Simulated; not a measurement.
Complexes of Ti with 0 d electrons: PBE-D4/def2-SVP single points on relaxed structures, gas phase. Binding counts from free atoms in the multiplicity of their measured ground term, without zero-point energy. Names give formal oxidation states. The structures are stationary points that may keep the symmetry of their start. Remarks come from the PBE and PBE0 runs and from stability tests at other levels; not every state was tested.

| species | atoms | state | geometry | HOMO (eV) | LUMO (eV) | gap (eV) | binding per atom (eV) | point group (within 0.1 Å) | remarks |
| --- | --- | --- | --- | --- | --- | --- | --- | --- | --- |
| Ti(NH2)Cl3 (TiNCl3H2) | 7 | singlet | r2SCAN-D4/def2-SVP | -6.87 | -3.92 | 2.95 | 3.91 | – | – |
| TiO2 | 3 | singlet | PBE-D4/def2-TZVP | -5.17 | -3.15 | 2.01 | 5.09 | C2v | – |
| TiCp2Me(OMe) (C12H16OTi) | 30 | singlet | r2SCAN-D4/def2-SVP | -5.11 | -2.10 | 3.01 | 4.89 | – | restricted SCF unstable in HF |
| Ti(OH)4 (TiO4H4) | 9 | singlet | PBE-D4/def2-SVP | -6.83 | -1.80 | 5.03 | 4.49 | – | – |
| TiCp(NH2)3 (C5H11N3Ti) | 20 | singlet | B3LYP-D4/def2-SVP | -4.93 | -1.19 | 3.73 | 4.54 | – | – |
| TiBr2Cl2 | 5 | singlet | PBE-D4/def2-SVP | -7.54 | -4.49 | 3.05 | 3.73 | C2v | – |
| TiBr4 | 5 | singlet | PBE0-D4/def2-SVP | -7.41 | -4.38 | 3.03 | 3.50 | Td | – |

(1) Estimate the rows for TiHF3 (singlet, PBE-D4/def2-TZVP geometry); cis-TiCl2(guanMe)2 (C10H24Cl2N6Ti) (singlet, r2SCAN-D4/def2-SVP geometry); Ti(NCO)4 (TiC4N4O4) (singlet, PBE-D4/def2-SVP geometry).

(1) 
```tsv
species	atoms	state	geometry	HOMO (eV)	LUMO (eV)	gap (eV)	binding per atom (eV)	point group (within 0.1 Å)
TiHF3	5	singlet	PBE-D4/def2-TZVP	-7.99	-4.13	3.86	4.66	C3v
cis-TiCl2(guanMe)2 (C10H24Cl2N6Ti)	43	singlet	r2SCAN-D4/def2-SVP	-4.62	-2.41	2.21	4.35	–
Ti(NCO)4 (TiC4N4O4)	13	singlet	PBE-D4/def2-SVP	-7.48	-4.18	3.30	6.32	–
```

The gap (eV) runs from 2.01 (TiO2) to 5.03 (Ti(OH)4).

Time and hardware: 31 of the runs behind this (inputs of 3 to 43 atoms) took 0.4 s to 3 min of wall time each (median 5.5 s), on 2 to 4 threads of various AMD EPYC, Arm Neoverse and Intel Xeon processors, plus one NVIDIA H100 GPU for 8 of the runs. Of these: PBE-D4/def2-TZVP relaxation (2 runs, 3 to 5 atoms), 2.6 to 2.9 s each on 4 threads; r2SCAN-D4/def2-SVP relaxation (3 runs, 7 to 43 atoms), 22 s to 3 min each on 2 to 4 threads, plus one NVIDIA H100 GPU for 2 of the runs. This isn't a like-for-like benchmark. The hosts and some GPUs were shared, so the times are rough. The program was a development build.
